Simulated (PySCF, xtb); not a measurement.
Sn(H)2(Cl)(OMe) (CH₅ClOSn), SMILES C[O][SnH2][Cl]. One conformer was computed; it need not be the lowest.

Harmonic wavenumbers (cm⁻¹) from GFN2-xTB in xtb at its own minimum, in rising order: 62, 101, 133, 213, 317, 355, 381, 436, 519, 612, 1053, 1142, 1143, 1417, 1426, 1482, 1488, 1661, 2932, 2947, 2976.

Question: What does PBE0-D3(BJ)/def2-SVP run with PySCF give at its own minimum? (Estimate from the structure and the level; the computed values follow.)

Answer: 56, 116, 147, 225, 374, 443, 515, 572, 646, 674, 1149, 1175, 1193, 1467, 1470, 1480, 1949, 1994, 2989, 3065, 3113. Paired by order, the mean absolute difference is 97 cm⁻¹ and the zero-point energies are 32.6 and 35.5 kcal/mol.
